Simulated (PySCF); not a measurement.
Job file and geometry (Å, from GFN2-xTB) of an NMR shielding run on SMILES C=[CH][Al@-]([CH3])([AsH3+])[C](F)(F)F, C4H9AlAsF3, PySCF 2.14.0, density-fitted response routines, GIAO PBE0/pcSseg-1 NMR shielding, non-relativistic, gas phase; density fitting, a coarse starting grid and PySCF grid level 2 are the driver's defaults:

```
$ OMP_NUM_THREADS=1 python probes_run.py task.json out

{"job": {"kind": "nmr", "xc": "PBE0", "basis": "pcSseg-1"}, "charge": 0, "multiplicity": 1}
C      0.688666     2.348036     1.168955
C      1.524722     1.354474     0.855522
Al     0.793574    -0.352149     0.168809
C      1.386188    -1.850780    -0.978506
As    -1.390015     0.588377    -1.094000
C     -0.747382    -1.062462     1.411292
F     -1.568169    -0.041577     1.830758
F     -0.670274    -1.904221     2.456627
F     -1.554275    -1.726753     0.483813
H      1.009014     3.302548     1.566472
H     -0.389486     2.232066     1.047170
H      2.587605     1.544214     1.013391
H      0.813258    -2.760241    -0.750500
H      2.443044    -2.107714    -0.851121
H      1.246517    -1.655451    -2.050469
H     -1.549310     1.706348    -2.074618
H     -1.878830    -0.395783    -2.088107
H     -2.753609     0.787388    -0.553806
```

Question: Write the output of this run.

Answer: 
```
coarse grid: 72552 points
cycle   1  E = -2934.3250755072  dE = -7.778e-02  |g| = 1.149e+00  |ddm| = 3.792e+00
cycle   2  E = -2934.1763780027  dE =  1.487e-01  |g| = 1.439e+00  |ddm| = 1.321e+00
cycle   3  E = -2934.4961022359  dE = -3.197e-01  |g| = 1.729e-01  |ddm| = 8.332e-01
cycle   4  E = -2934.5002069396  dE = -4.105e-03  |g| = 5.928e-02  |ddm| = 1.184e-01
cycle   5  E = -2934.5007357818  dE = -5.288e-04  |g| = 9.586e-03  |ddm| = 4.179e-02
cycle   6  E = -2934.5007557750  dE = -1.999e-05  |g| = 3.872e-03  |ddm| = 1.035e-02
cycle   7  E = -2934.5007583334  dE = -2.558e-06  |g| = 1.198e-03  |ddm| = 3.212e-03
final grid: 152960 points
cycle   8  E = -2934.5008123448  dE =  4.261e-07  |g| = 1.934e-03  |ddm| = 2.830e-03
cycle   9  E = -2934.5008107176  dE =  1.627e-06  |g| = 3.254e-03  |ddm| = 3.757e-03
cycle  10  E = -2934.5008131970  dE = -2.479e-06  |g| = 2.296e-04  |ddm| = 2.366e-03
cycle  11  E = -2934.5008132099  dE = -1.289e-08  |g| = 3.008e-05  |ddm| = 1.848e-04
cycle  12  E = -2934.5008132100  dE = -1.473e-10  |g| = 9.606e-06  |ddm| = 2.692e-05
converged SCF energy = -2934.5008132100

GIAO shielding tensors (ppm)
atom      isotropic    diamagn.    paramagn.     s11        s22        s33       span
  0 C       33.755     254.780    -221.025    -97.618     40.516    158.367    255.986
  1 C       37.991     257.873    -219.882    -83.399     16.585    180.788    264.187
  2 Al     395.152     795.820    -400.669    300.111    377.402    507.942    207.831
  3 C      197.141     251.305     -54.164    193.711    195.893    201.820      8.109
  4 As    1857.577    2880.179   -1022.602   1822.791   1846.285   1903.656     80.865
  5 C       35.213     252.023    -216.809     24.577     25.917     55.146     30.570
  6 F      226.088     478.034    -251.946    109.102    255.366    313.796    204.694
  7 F      248.633     472.686    -224.053    147.366    274.024    324.509    177.143
  8 F      215.362     479.286    -263.923    100.032    244.115    301.940    201.908
  9 H       24.628      28.096      -3.468     22.137     24.024     27.723      5.585
 10 H       25.064      33.388      -8.324     21.439     24.160     29.594      8.155
 11 H       24.921      29.053      -4.132     22.975     25.154     26.635      3.660
 12 H       31.199      29.826       1.373     26.012     29.999     37.586     11.574
 13 H       31.734      28.427       3.308     26.917     27.815     40.470     13.553
 14 H       31.662      30.258       1.404     26.597     30.279     38.110     11.513
 15 H       28.710      29.920      -1.210     21.609     21.946     42.575     20.966
 16 H       28.639      30.967      -2.328     21.733     23.216     40.967     19.234
 17 H       28.172      30.554      -2.383     20.769     23.316     40.431     19.662
```

Relativistic effects, spin–orbit coupling among them, are left out; they matter for As and for the light atoms bonded to it.

Size and cost of the density-fitted run: 229 basis functions, 2.1 min wall time on 1 thread of an Arm Neoverse N1, shared host; peak memory 1.1 GiB.
